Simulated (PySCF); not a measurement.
Isomers of C6H5F.

All values: PBE0/def2-SVPD (PySCF) at GFN2-xTB geometries, gas phase, one conformer each. Core orbitals are frozen in the response; Δα² is half the sum of the squared differences of the principal polarisabilities.

Question: Rank by polarisability anisotropy Δα, lowest first.
A. `C#C[C@@H](F)C#CC`
B. `[CH:1]#[C:2][CH:3]([C:4]#[CH:5])[CH2:6][F:7]` with C2–C3–C6–F7 70°
C. `[CH2:1]=[C:2]=[C:3]=[CH:4][C:5](=[CH2:6])[F:7]` with C3–C4–C5–C6 180°
D. `C#C[C@]1(F)[C@@H]2C[C@@H]21`

Answer: D (3.89 Å³), B (4.25 Å³), A (6.24 Å³), C (20.14 Å³).

Question: Rank by mean static polarisability, highest first.
A. `[CH:1]#[C:2][CH:3]([C:4]#[CH:5])[CH2:6][F:7]` with C2–C3–C6–F7 70°
B. `[CH2:1]=[C:2]=[C:3]=[CH:4][C:5](=[CH2:6])[F:7]` with C3–C4–C5–C6 180°
C. `C#C[C@]1(F)[C@@H]2C[C@@H]21`
D. `C#CCC#CCF`

Answer: B (14.20 Å³), D (10.27 Å³), A (9.93 Å³), C (9.42 Å³).

All values together:

| SMILES | μ (D) | HOMO (eV) | LUMO (eV) | α (Å³) | Δα (Å³) |
| --- | --- | --- | --- | --- | --- |
| C#C[C@]1(F)[C@@H]2C[C@@H]21 | 2.02 | -7.79 | 0.23 | 9.42 | 3.89 |
| C=C=C=CC(=C)F | 1.30 | -6.68 | -2.23 | 14.20 | 20.14 |
| C#C[C@@H](F)C#CC | 2.47 | -7.79 | -0.42 | 10.40 | 6.24 |
| C#CC(C#C)CF | 1.49 | -8.07 | 0.35 | 9.93 | 4.25 |
| C#CCC#CCF | 1.73 | -7.80 | 0.06 | 10.27 | 6.08 |

Conformers: `[CH2:1]=[C:2]=[C:3]=[CH:4][C:5](=[CH2:6])[F:7]` with C3–C4–C5–C6 180°; `[CH:1]#[C:2][CH:3]([C:4]#[CH:5])[CH2:6][F:7]` with C2–C3–C6–F7 70°.

Timing: 5 timed runs behind this (TDDFT PBE0/def2-SVPD; inputs of 12 atoms) took 42 to 53 s of wall time each (median 44 s), on one thread of Arm Neoverse N1. The hosts were shared with other jobs.
